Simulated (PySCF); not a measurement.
**NMR parameters of WCp(CF3)(CO)3**

WCp(CF3)(CO)3, C9H5F3O3W, point group C1.

Bonds: W1-C2, W1-C3, W1-C4, W1-C5, W1-C6, W1-C12, W1-C16, W1-C18, W1-C20, C2-C3, C2-C6, C3-C4, C4-C5, C5-C6, C12-F13, C12-F14, C12-F15, C16-O17, C18-O19, C20-O21. C2 carries H7; C3 carries H8; C4 carries H9; C5 carries H10; C6 carries H11.

GIAO calculations in PySCF on the PBE0-D3(BJ)/def2-SVP structure: isolated species, scalar relativity only through the core potential, equivalent atoms averaged; basis pcSseg-1 (def2-TZVP on W).

**Question.** Give the isotropic shieldings (ppm) with KT2, PBE0.

**Answer.** 
```tsv
atoms	environment	KT2	PBE0
F13/F14/F15	fluorine bonded to C	138.8	172.3
O19	oxygen bonded to C	-150.7	-176.9
O17/O21	oxygen bonded to C	-118.1	-141.2
C18	carbon bonded to O, W	-48.7	-72.7
C16/C20	carbon bonded to O, W	-35.5	-58.1
C12	carbon bonded to 3 F, W	24.2	23.5
C2/C3/C4/C5/C6	carbon bonded to 2 C, W, H	93.7	87.4
H7/H8/H9/H10/H11	hydrogen on a carbon bonded to 2 C, W	25.87	25.84
HOMO–LUMO gap (eV)	–	3.13	4.87
```

**Question.** And the chemical shifts, against references computed in the same way?

**Answer.** 
```json
{"atoms": "F13/F14/F15", "nucleus, reference": "19F, CFCl3", "KT2": "-0.2", "PBE0": "5.0"}
{"atoms": "O19", "nucleus, reference": "17O, H2O", "KT2": "481.3", "PBE0": "511.4"}
{"atoms": "O17/O21", "nucleus, reference": "17O, H2O", "KT2": "448.7", "PBE0": "475.8"}
{"atoms": "C18", "nucleus, reference": "13C, TMS", "KT2": "232.0", "PBE0": "257.1"}
{"atoms": "C16/C20", "nucleus, reference": "13C, TMS", "KT2": "218.7", "PBE0": "242.5"}
{"atoms": "C12", "nucleus, reference": "13C, TMS", "KT2": "159.0", "PBE0": "160.9"}
{"atoms": "C2/C3/C4/C5/C6", "nucleus, reference": "13C, TMS", "KT2": "89.5", "PBE0": "97.0"}
{"atoms": "H7/H8/H9/H10/H11", "nucleus, reference": "1H, TMS", "KT2": "5.31", "PBE0": "5.42"}
```

**Question.** Which part of the shielding of F13/F14/F15 depends on the functional?

**Answer.** Diamagnetic: KT2 478, PBE0 476 ppm; paramagnetic: KT2 -339, PBE0 -304 ppm. The diamagnetic part, set mainly by inner electrons, hardly moves; the paramagnetic part goes with low-lying magnetically allowed excitations and carries the spread.

W is described by an effective core potential, so it has no shielding of its own here; spin–orbit effects on the atoms bonded to it, which can be large, are absent, and the values of these neighbours are rough. The averaged C atoms aren't alike in the static structure (σ from 79 to 101 ppm); the average presumes fast exchange among these sites. Unscaled 19F shifts against computed CFCl3 carry errors that often reach 10 to 50 ppm. Unscaled 17O shifts of doubly bonded oxygen tend to come out too high, by tens of ppm or more. Experimental scales use liquid or dissolved standards, which lie at an offset from isolated H2O (liquid H2O: subtract about 36 ppm).

Wall times with 21 atoms in the input: PBE0/pcSseg-1 W:def2-TZVP NMR shielding, 2.3 min; KT2/pcSseg-1 W:def2-TZVP NMR shielding, 2.3 min. They ran on 2 threads of Intel Xeon Platinum 8259CL. Each time covers all that its run computed. The hosts were shared with other jobs, which can slow a run.
